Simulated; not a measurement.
All-electron atom: C in [He] 2s1 2p2 3d1 (not the ground configuration).

All-electron calculation, scalar-relativistic Kohn-Sham, BP86, spin-polarised, spherical densities, point nucleus; open shells are filled with parallel spins first. Program: a radial shooting solver on a logarithmic mesh with Libxc functionals.

Energy parts (eV):
| part | energy |
|---|---|
| total | -1015.268 |
| kinetic | 1013.886 |
| electron-nucleus | -2321.655 |
| Hartree | 428.707 |
| exchange-correlation | -136.206 |

Orbitals (lengths in bohr, moments of r in powers of bohr; r(max) is where P^2 peaks):
| orbital | occ. | eigenvalue (eV) | r(max) | <r> | <r^2> |
|---|---|---|---|---|---|
| 1s up | 1 | -285.2923 | 0.1738 | 0.2707 | 0.09938 |
| 1s down | 1 | -283.6005 | 0.1737 | 0.2695 | 0.09833 |
| 2s up | 1 | -24.2618 | 1.164 | 1.442 | 2.470 |
| 2p up | 2 | -15.3915 | 1.097 | 1.469 | 2.689 |
| 3d up | 1 | -0.8251 | 8.469 | 9.494 | 102.5 |

The highest occupied level is 3d up at -0.825 eV. Summed over all electrons, <r^2> = 110.6 bohr^2, which gives a Langevin (diamagnetic) susceptibility term of -87.6 x 10^-6 cm^3/mol. The density falls to 0.001 e/bohr^3 at r = 3.25 bohr.

Run time: the calculation behind this took 0.1 s of wall time on one thread (processor not recorded).
